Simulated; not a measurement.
Trial structure: TiCl3(OSiH3), multiplicity 3.

```xyz
9

Ti    -0.9442     0.9120     0.6721
Cl    -0.7972     3.0482     0.8729
Cl    -0.4792     0.1931     2.6217
Cl    -2.9745     0.4632     0.3713
O      0.1158     0.2192    -0.4152
Si     1.0910    -1.0093    -0.9328
H      2.2077    -0.9895     0.0282
H      1.5204    -0.6245    -2.2915
H      0.2603    -2.2124    -0.9267
```
Charge 0, spin multiplicity 3.

The numbers are results of B3LYP (VWN5)/def2-TZVP, unrestricted, not measurements.

After 45 energy evaluations the energy has fallen by 193.0 kJ/mol and it distorts but keeps its bonds, and the centre is four-coordinate with largest angles of 119° and 116°, with a short Cl···Cl contact of 2.66 Å. The Ti1···Si6 distance across the oxygen (3.23 → 3.44 Å) falls just inside the distance criterion at the start and outside it at the end, as it does at multiplicity 1; it is not a bond. The end point (C1): minimum.

Final distances Ti1–Cl2 2.407 Å, Ti1–Cl3 2.406 Å, Ti1–Cl4 2.233 Å, Ti1–O5 1.789 Å; angles at Ti1 67, 113, 113, 116, 116, 119°.

At this level the state lies 267.4 kJ/mol above the end found at multiplicity 1. At the end point <S²> = 2.01. Bonds are judged by distance (1.2 times the sum of covalent radii, 1.32 for bridging hydrogen, 1.5 where pieces are held stiffly; atoms across a flat four-ring of two O, N, S or halogen bridges, and doubly bridged s-block atoms, are not joined).
